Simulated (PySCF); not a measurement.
[C2H8B6]2- ([closo-1-(vinyl)B6H5]2-) (charge -2). Method used: PBE0-D3(BJ)/def2-SVP geometry optimisation, gas phase in PySCF 2.14.0.

```
atom  x, y, z in Å
B1     0.0986    0.2803   -0.0140
B2    -1.3558   -0.2669    0.7610
B3     0.0931   -0.0758    1.7022
B4    -0.5054   -1.6648    1.3670
B5    -0.5067   -1.3228   -0.3348
B6     0.9533   -1.1029    0.5919
C7     0.4988    1.5609   -0.8391
C8     0.4893    1.7765   -2.1718
H9     0.8458    2.4300   -0.2463
H10    0.1657    0.9892   -2.8665
H11    0.7988    2.7318   -2.6285
H12   -2.5050    0.1653    0.8375
H13    0.3987    0.5664    2.7081
H14   -0.8067   -2.6447    2.0497
H15   -0.8087   -1.9503   -1.3496
H16    2.1118   -1.5062    0.4996
```

Problem. What is the repulsion energy of the bare nuclei, Σ ZA·ZB/RAB?

Solution. 250.86 Eh over 120 pairs, with full nuclear charges and distances in bohr; the largest single term is 14.11 Eh (C7 with C8).

Problem. Give the dihedral angles H14–B4–B6–B5, B2–B4–B5–B6, C7–B1–B3–B6, B6–B1–B2–B3, B3–B2–B4–B6, B4–B2–B3–B6.

Solution. H14–B4–B6–B5 125° (anticlinal); B2–B4–B5–B6 109° (anticlinal); C7–B1–B3–B6 -125° (anticlinal); B6–B1–B2–B3 54° (synclinal); B3–B2–B4–B6 -55° (synclinal); B4–B2–B3–B6 55° (synclinal). Dihedral signs follow IUPAC: positive where, seen along the central bond, the front bond turns clockwise onto the rear one.

Problem. Work out the bond lengths B1–B6, B2–B4, B4–B6, B5–B6 in Å.

Solution. For B1–B6 the difference vector is (0.8547, -1.3832, 0.6059) Å, of length 1.7352 Å. B1–B6 1.735; B2–B4 1.745; B4–B6 1.745; B5–B6 1.743 Å.

Problem. What are the angles B6–B1–C7, B3–B1–C7, B2–B4–B5, B1–B6–H16?

Solution. From the scalar product of the two bond vectors; for B6–B1–C7 it is -1.9292 Å² over 1.7352 × 1.5751 Å², cos θ = -0.7059. B6–B1–C7 134.9°; B3–B1–C7 132.8°; B2–B4–B5 60.1°; B1–B6–H16 134.3°.

Problem. Where is the centre of mass (commonest isotopes), and what is the radius of gyration?

Solution. Mass 98.118 u; centre at (-0.014, -0.050, 0.079) Å; Rg = √(Σ m r²/M) = 1.951 Å. As Ia + Ib + Ic = 2 Σ m r², the three principal moments sum to 746.9 u·Å².

Problem. Write the matrix of distances between heavy atoms (Å, lower triangle).

Solution. 
```
B1    0.000
B2    1.736  0.000
B3    1.753  1.738  0.000
B4    2.461  1.745  1.731  0.000
B5    1.743  1.743  2.463  1.736  0.000
B6    1.735  2.462  1.740  1.745  1.743  0.000
C7    1.575  3.056  3.050  4.035  3.095  3.058  0.000
C8    2.655  4.023  4.312  5.035  3.738  4.018  1.350  0.000
```

The point group is Cs within 0.08 Å; differences among equivalent distances and angles are scatter left by the optimiser. No PBE0-D3(BJ)/def2-SVP frequencies stand behind this structure, so it isn't proved a minimum. Whether so highly charged an anion holds all its electrons in the gas phase wasn't checked; a finite basis holds them in any case. The ion is multiply charged and computed without counter-ions or solvent. The geometry's basis has no diffuse functions, a weakness for an anion.

Time: 1.9 min wall; peak memory 0.61 GiB. Hardware: an Arm Neoverse V1 with one thread, shared host with 32 logical CPUs at a one-minute load of 18. That covers the optimisation of the geometry.

One conformer stands for the species.
